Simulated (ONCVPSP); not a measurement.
## Ac: what ONCVPSP 4.0.1 does with a changed input

Command:

```bash
oncvpsp.x < Ac.dat > Ac.out
```

Input:

```
# ATOM AND REFERENCE CONFIGURATION
# atsym  z   nc   nv     iexc    psfile
  Ac 89.00   13    5        4      upf
#
#   n    l    f
    1    0    2.00
    2    0    2.00
    2    1    6.00
    3    0    2.00
    3    1    6.00
    3    2   10.00
    4    0    2.00
    4    1    6.00
    4    2   10.00
    4    3   14.00
    5    0    2.00
    5    1    6.00
    5    2   10.00
    6    0    2.00
    6    1    6.00
    6    2    1.00
    7    0    1.00
    7    1    1.00
#
# PSEUDOPOTENTIAL AND OPTIMIZATION
# lmax
    3
#
#   l,   rc,      ep,       ncon, nbas, qcut
    0    2.90    0.00    4    8    3.70
    1    3.85    0.00    4    8    3.10
    2    4.00    0.00    4    8    4.20
    3    4.15    0.03    3    7    2.60
#
# LOCAL POTENTIAL
# lloc, lpopt,  rc(5),   dvloc0
    4    2    1.95    0.00
#
# VANDERBILT-KLEINMAN-BYLANDER PROJECTORs
# l, nproj, debl
    0    2    1.00
    1    2    2.70
    2    2    2.70
    3    1   40.00
#
# MODEL CORE CHARGE
# icmod, fcfact, rcfact
    1    0.45    0.00
#
# LOG DERIVATIVE ANALYSIS
# epsh1, epsh2, depsh
   -3.00    5.00    0.02
#
# OUTPUT GRID
# rlmax, drl
    6.00    0.01
#
# TEST CONFIGURATIONS
# ncnf
    4
# nvcnf
#   n    l    f
    5
    6    0    2.00
    6    1    6.00
    6    2    1.00
    7    0    2.00
    7    1    0.00
#
    5
    6    0    2.00
    6    1    6.00
    6    2    1.00
    7    0    1.00
    7    1    0.00
#
    5
    6    0    2.00
    6    1    6.00
    6    2    1.00
    7    0    0.00
    7    1    0.00
#
    5
    6    0    2.00
    6    1    6.00
    6    2    1.00
    7    0    0.00
    7    1    1.00
#
```

This is an input that runs to its end, with one change: debl of l = 3 set to 40.00 Ha.

How does the run end?

The program runs through. Ghost flags: none; the largest excitation error among the 4 tests with output is 12.7 meV, as for the unchanged input. Messages: WARNING this state with energy -0.04301840; WARNING wellstate: localized bound state found for n= 5 l= 3; WARNING will be used for the first projector.

```
   4   1  6.0000  -34.80975974
   4   2 10.0000  -23.58885545
   4   3 14.0000  -11.51725124
   5   0  2.0000  -10.12084807
   5   1  6.0000   -6.89931924
   5   2 10.0000   -3.40697541
   6   0  2.0000   -1.95050922   -1.95322450   -2.72D-03
   6   1  6.0000   -1.19388860   -1.19417332   -2.85D-04
   6   2  1.0000   -0.49092224   -0.49076156    1.61D-04

    Total energies and differences
      AE_ref= -2.57037723D+04  AE_tst= -2.57032332D+04  dif=  5.39D-01
      PS_ref= -3.01685310D+01  PS_tst= -2.96289807D+01  dif=  5.40D-01
      PSP excitation error= -4.67D-04

Test configuration 4

   n   l     f        eae           eps        diff
   1   0  2.0000-3937.02237771
   2   0  2.0000 -727.00871367
   2   1  6.0000 -610.22495103
   3   0  2.0000 -181.48918527
   3   1  6.0000 -148.80061116
   3   2 10.0000 -119.07315355
   4   0  2.0000  -45.29348042
   4   1  6.0000  -34.60734264
   4   2 10.0000  -23.38646450
   4   3 14.0000  -11.31487191
   5   0  2.0000   -9.91887728
   5   1  6.0000   -6.69748250
   5   2 10.0000   -3.20549947
   6   0  2.0000   -1.75093152   -1.75244392   -1.51D-03
   6   1  6.0000   -0.99576730   -0.99567459    9.27D-05
   6   2  1.0000   -0.30682947   -0.30663668    1.93D-04
   7   1  1.0000   -0.21301352   -0.21310022   -8.67D-05

    Total energies and differences
      AE_ref= -2.57037723D+04  AE_tst= -2.57035158D+04  dif=  2.56D-01
      PS_ref= -3.01685310D+01  PS_tst= -2.99118562D+01  dif=  2.57D-01
      PSP excitation error= -1.78D-04
```

Cost: of two timed runs behind this, the shorter took 5.1 s of wall time and the longer 5.2 s, on one thread (processor not recorded).
